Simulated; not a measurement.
The numbers below are computed, except where a source is named.
All-electron atom: the francium ion Fr+ in [Rn].

Level of theory: Dirac Kohn-Sham, BLYP, spin-unpolarised, spherical densities, finite nucleus; Fermi nuclear charge, rms radius 5.6951 fm (a radial shooting solver on a logarithmic mesh with Libxc functionals).

Energy parts (hartree):
total: -24319.4261
kinetic: 28952.6263
electron-nucleus: -62041.7621
Hartree: 9203.6338
exchange-correlation: -433.9241

Orbitals (lengths in bohr, moments of r in powers of bohr):
orbital	occ.	eigenvalue (hartree)	<1/r>
1s1/2	2	-3715.890	111.3
2s1/2	2	-679.3139	27.82
2p1/2	2	-654.3031	27.79
2p3/2	4	-547.3806	21.37
3s1/2	2	-167.6672	10.17
3p1/2	2	-156.2138	10.09
3p3/2	4	-131.9541	8.398
3d3/2	4	-113.2681	8.301
3d5/2	6	-108.2117	7.941
4s1/2	2	-40.68155	4.345
4p1/2	2	-35.59540	4.237
4p3/2	4	-29.45739	3.654
4d3/2	4	-21.20435	3.467
4d5/2	6	-20.06228	3.340
4f5/2	6	-9.27206	3.043
4f7/2	8	-8.99202	2.996
5s1/2	2	-8.29072	1.874
5p1/2	2	-6.41965	1.759
5p3/2	4	-5.10261	1.546
5d3/2	4	-2.39835	1.300
5d5/2	6	-2.21577	1.253
6s1/2	2	-1.22474	0.7433
6p1/2	2	-0.75733	0.6339
6p3/2	4	-0.58756	0.5474

The highest occupied level is 6p3/2 at -15.988 eV. The electron density at the nucleus is 4.088e+06 e/bohr^3. Summed over all electrons, <r^2> = 65.67 bohr^2, which gives a Langevin (diamagnetic) susceptibility term of -52 x 10^-6 cm^3/mol. For comparison, the ionisation energy in NIST's Atomic Spectra Database is 22 eV (semi-empirical). In exact Kohn-Sham theory the highest level is minus the ionisation energy, but local and semilocal functionals leave it too shallow, through self-interaction and a potential that decays too fast; potentials with the right tail come closer. The density falls to 0.001 e/bohr^3 at r = 4.24 bohr.

Timing: the run behind this needed 0.14 s (wall time) on one thread (processor not recorded).
